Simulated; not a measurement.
Start from `N#C[O][InH][F]` and change one atom or group to get `BOC#N`.

PBE0-D4/def2-TZVP geometries, multiplicity 1. Each molecule was computed in one conformer, which needn't be the lowest.

Elements past krypton have def2 core potentials.

```
                                                                                  property  `N#C[O][InH][F]`
                                                       LUMO energy (B3LYP/def2-TZVPP) / eV             -2.95
                                                         LUMO energy (PBE/def2-TZVPP) / eV             -3.49
ideal-gas entropy at 298 K and 1 bar (rigid rotor, harmonic PBE0-D4/def2-TZVP) / J/(mol·K)               352
                                                       HOMO energy (B3LYP/def2-TZVPP) / eV             -7.82
                                          size of the dipole moment (B3LYP/def2-TZVPP) / D              7.59
                                                   HOMO–LUMO gap (ωB97M-V/def2-TZVPP) / eV              9.46
```

**Question.** Give the same properties after the change, and the shifts. (Best estimate.)

**Answer.** The calculation gave: 
| property | `BOC#N` | shift |
| --- | --- | --- |
| LUMO energy (B3LYP/def2-TZVPP) / eV | -2.26 | 0.69 |
| LUMO energy (PBE/def2-TZVPP) / eV | -3.03 | 0.46 |
| ideal-gas entropy at 298 K and 1 bar (rigid rotor, harmonic PBE0-D4/def2-TZVP) / J/(mol·K) | 273 | -79 |
| HOMO energy (B3LYP/def2-TZVPP) / eV | -9.23 | -1.41 |
| size of the dipole moment (B3LYP/def2-TZVPP) / D | 3.36 | -4.23 |
| HOMO–LUMO gap (ωB97M-V/def2-TZVPP) / eV | 11.78 | 2.32 |

With PBE0 the HOMO falls by 1.44 eV and the LUMO rises by 0.58 eV, so the gap widens by about 2.02 eV. PBE moves the HOMO by -1.44 eV and ωB97M-V by -1.46 eV. Dipoles are sizes alone; their direction can turn. Modes under 60 cm⁻¹, often nearly free rotors, make the harmonic entropy too high.

B3LYP here is the variant with VWN-RPA as its local correlation; programs differ in this.

Wall-clock times of runs on species here (6 atoms): PBE0-D4/def2-TZVPP single point (2 runs), 1.6 to 3.5 s each; B97M-V/def2-TZVPP single point (2 runs), 7 to 11 s each; wB97M-V/def2-TZVPP single point (2 runs), 6.5 to 15 s each; PBE0-D4/def2-TZVP relaxation (2 runs), 15 to 42 s each; PBE0-D4/def2-TZVP vibrational analysis (2 runs), 47 s to 2.2 min each. They ran on 2 threads of Arm Neoverse V1. The hosts were shared, so the times are rough. The program was a development build.
